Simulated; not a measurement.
A set of 12 reactions (ligand exchange), with CCSD(T)/CBS values in kJ/mol:

```csv
reaction,ΔE
`CSS[SiH2][SiH3]` + `N[SiH](F)Br` → `F[SiH](Br)N[SiH3]` + `CSS[SiH3]`,-49.8
`F[SiH2][AlH][NH][SiH3]` + `N=C(N)S` → `N=C(S)N[SiH2]F` + `[AlH2][NH][SiH3]`,-79.5
`BN[SiH](C)Cl` + `OC=S` → `C[SiH](Cl)OC=S` + `BN`,-42.8
`C[CH2][GeH2][SiH3]` + `[AlH2][SH]` → `[AlH2][S][SiH3]` + `C[CH2][GeH3]`,-43.1
`C[CH](C)[Zn][F]` + HBr → `[F][Zn][Br]` + `CCC`,-170.4
`[SiH3][GeH2][B](Cl)Cl` + CH₃NH₂ → `C[NH][GeH2][SiH3]` + `ClBCl`,6.8
`OB/C=[N]/[GeH3]` + `[SiH3]S` → `[SiH3][S][GeH3]` + `N=CBO`,-66.4
`OCBCl` + `[CH3][Al]([CH3])[OH]` → `[CH3][Al]([CH3])[O]BCl` + CH₃OH,-156.6
`F[SiH2][AlH][NH][SiH3]` + PH₃ → `F[SiH2]P` + `[AlH2][NH][SiH3]`,-26.0
`[NH2][AlH][C](=O)O[SiH3]` + HCl → `[NH2][AlH][Cl]` + `O=CO[SiH3]`,-167.5
`OB/C=[N]/[GeH3]` + `C=CS` → `C=CSBO` + `C=[N][GeH3]`,-61.9
`CB(F)OC(C)=O` + H–F → `CB(F)F` + `CC(=O)O`,-44.6
```

Isolated molecules relaxed with PBE0-D4/def2-TZVP; ΔE leaves out vibrations. CCSD(T)/CBS adds triple-zeta CCSD(T) − MP2 to the extrapolated MP2 energy (def2 sets, frozen cores). This one scheme is used for every species. Double bonds are as drawn, so ΔE can hold a change between cis and trans. Functionals use def2-TZVPP. B3LYP here is the variant with VWN-RPA as its local correlation; programs differ in this. For Br, Ge outer-core shells are correlated without core-valence functions, which leaves a few kJ/mol of doubt a bond. Scalar relativity is left out up to krypton. Each species was taken in one conformer, which may not be the lowest. Close contacts that the SMILES don't draw, and that count in the energies: Cl···Al 2.55 Å in `[CH3][Al]([CH3])[O]BCl`.

Question: Give the mean, mean absolute and largest difference (level minus CCSD(T)/CBS, kJ/mol) for: PBE-D4, PBE0-D4, ωB97X-V, ωB97M-V, B2PLYP, PBE, r2SCAN, B3LYP, HF/def2-TZVPP, MP2/def2-TZVPP, CCSD(T)/def2-TZVPP, SCS-MP2/def2-QZVPP, MP2/CBS(def2), CCSD/CBS(def2). (Estimate.)

Answer: The calculation gave: 
```json
{"level": "PBE-D4", "mean": "8.1", "mean absolute": "10.3", "largest": "24.6"}
{"level": "PBE0-D4", "mean": "3.7", "mean absolute": "6.1", "largest": "16.0"}
{"level": "ωB97X-V", "mean": "0.1", "mean absolute": "2.4", "largest": "-7.9"}
{"level": "ωB97M-V", "mean": "-1.1", "mean absolute": "2.5", "largest": "-7.0"}
{"level": "B2PLYP", "mean": "-1.0", "mean absolute": "3.7", "largest": "-10.8"}
{"level": "PBE", "mean": "7.6", "mean absolute": "10.1", "largest": "24.4"}
{"level": "r2SCAN", "mean": "0.3", "mean absolute": "3.9", "largest": "-11.9"}
{"level": "B3LYP", "mean": "1.0", "mean absolute": "5.4", "largest": "-15.5"}
{"level": "HF/def2-TZVPP", "mean": "-11.4", "mean absolute": "14.1", "largest": "-47.1"}
{"level": "MP2/def2-TZVPP", "mean": "-2.7", "mean absolute": "5.3", "largest": "14.5"}
{"level": "CCSD(T)/def2-TZVPP", "mean": "0.8", "mean absolute": "2.8", "largest": "10.6"}
{"level": "SCS-MP2/def2-QZVPP", "mean": "-4.0", "mean absolute": "4.8", "largest": "-10.7"}
{"level": "MP2/CBS(def2)", "mean": "-3.5", "mean absolute": "4.4", "largest": "-10.2"}
{"level": "CCSD/CBS(def2)", "mean": "-1.1", "mean absolute": "2.0", "largest": "-7.4"}
```

The largest T1 diagnostic in the set is 0.018, for `OC=S` (customary mark 0.02).

CCSD(T)/CBS is a level of theory with its own doubt, and the functionals carry their triple-zeta basis error, so these figures describe this set and don't rank the functionals.

Wall times of runs on species here (2 to 14 atoms): PBE-D4/def2-TZVPP single point (45 runs), 0.2 to 5.5 s each on 2 to 8 threads, plus one NVIDIA H100 GPU for 4 of the runs; B97M-V/def2-TZVPP single point (31 runs), 0.45 to 21 s each on 2 to 8 threads; wB97M-V/def2-TZVPP single point (45 runs), 0.55 to 25 s each on 2 to 8 threads, plus one NVIDIA H100 GPU for 4 of the runs; CCSD(T)/def2-QZVPP single point (12 runs), 0.75 s to 5.6 min each on 2 to 4 threads, plus one NVIDIA H100 GPU for 3 of the runs; PBE0-D4/def2-TZVP relaxation (45 runs), 0.65 s to 2.2 min each on 2 to 8 threads, plus one NVIDIA H100 GPU for 4 of the runs; PBE0-D4/def2-TZVP vibrational analysis (31 runs), 1.2 s to 4.7 min each on 2 to 8 threads. They ran on various AMD EPYC, Arm Neoverse and Intel Xeon processors (where recorded). Some hosts and some GPUs were shared, and the program was a development build.
